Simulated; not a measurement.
The numbers below are computed, except where a source is named.
Species: Li2+. Configuration: 1s0.75 2p0.25 (fractional occupations, a model configuration).

Level of theory: Dirac Kohn-Sham, BLYP, spin-unpolarised, spherical densities, finite nucleus; open shells fill j = l - 1/2 first; Fermi nuclear charge, rms radius 2.444 fm (a radial shooting solver on a logarithmic mesh with Libxc functionals).

Energy parts (hartree):
total: -3.59089
kinetic: 3.58032
electron-nucleus: -7.23152
Hartree: 0.65849
exchange-correlation: -0.59818

Orbitals (lengths in bohr, moments of r in powers of bohr; <r^-3> diverges for s and p1/2; r(max) is where P^2 peaks):
| orbital | occ. | eigenvalue (hartree) | r(max) | <r^2> | <1/r> | <r^-3> | small-component weight |
|---|---|---|---|---|---|---|---|
| 1s1/2 | 0.75 | -3.87473 | 0.3309 | 0.3419 | 2.996 | - | 1.20e-04 |
| 2s1/2 | 0 | -0.78769 | 1.887 | 5.692 | 0.6693 | - | 2.38e-05 |
| 2p1/2 | 0.25 | -0.73462 | 1.525 | 4.523 | 0.6529 | - | 2.27e-05 |
| 2p3/2 | 0 | -0.73453 | 1.525 | 4.524 | 0.6527 | 0.7814 | 2.27e-05 |

The highest occupied level is 2p1/2 at -19.990 eV. The configuration is held as typed, so some empty levels lie below it. The density falls to 0.001 e/bohr^3 at r = 2.45 bohr. Summed over all electrons, <r^2> = 1.387 bohr^2, which gives a Langevin (diamagnetic) susceptibility term of -1.1 x 10^-6 cm^3/mol. The electron density at the nucleus is 6.591 e/bohr^3.

Time and hardware: the run behind this needed 0.04 s (wall time) on one thread of Arm Neoverse V2. The host was shared with other jobs.
